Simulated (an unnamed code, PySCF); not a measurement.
This PySCF input computes a r2SCAN/def2-TZVPD energy:

```python
from pyscf import gto, scf, dft

mol = gto.M(
    atom='''
    B    -0.80953461    0.63653466   -1.11672204
    O    -0.53337405    1.96334539   -0.84866230
    H     0.05058248    2.10885329   -0.08732984
    Se    0.21466719   -0.62660416    0.32960015
    H     0.96539856    0.30625160    1.25383317
    ''',
    basis='def2-tzvpd',
    charge=-1,
    spin=0,
    verbose=4,
)

mf = dft.RKS(mol, xc='r2scan').density_fit(auxbasis='def2-universal-jkfit')
mf.grids.level = 4
mf.conv_tol = 1e-9
mf.max_cycle = 100
mf.max_memory = 1500
mf.kernel()
if not mf.converged:
    mf = mf.newton()
    mf.kernel(mf.make_rdm1())
mf.analyze()
```

Q: Write the same calculation for the unnamed code and say what it gives.

A: 
Unnamed-code input:
```yaml
crystal:
  periodic: [false, false, false]
  atoms:
    - {symbol: B, position_ang: [-0.80953461, 0.63653466, -1.11672204]}
    - {symbol: O, position_ang: [-0.53337405, 1.96334539, -0.84866230]}
    - {symbol: H, position_ang: [0.05058248, 2.10885329, -0.08732984]}
    - {symbol: Se, position_ang: [0.21466719, -0.62660416, 0.32960015]}
    - {symbol: H, position_ang: [0.96539856, 0.30625160, 1.25383317]}
basis:
  gaussian:
    orbitals: def2-TZVPD
hamiltonian:
  xc: {name: r2SCAN}
total_charge: -1
output: {forces: true}
```
It gives -2502.83208 Eh, and PySCF -2502.83222 Eh, a difference of 0.13 mEh, from the treatment of integrals and grids.
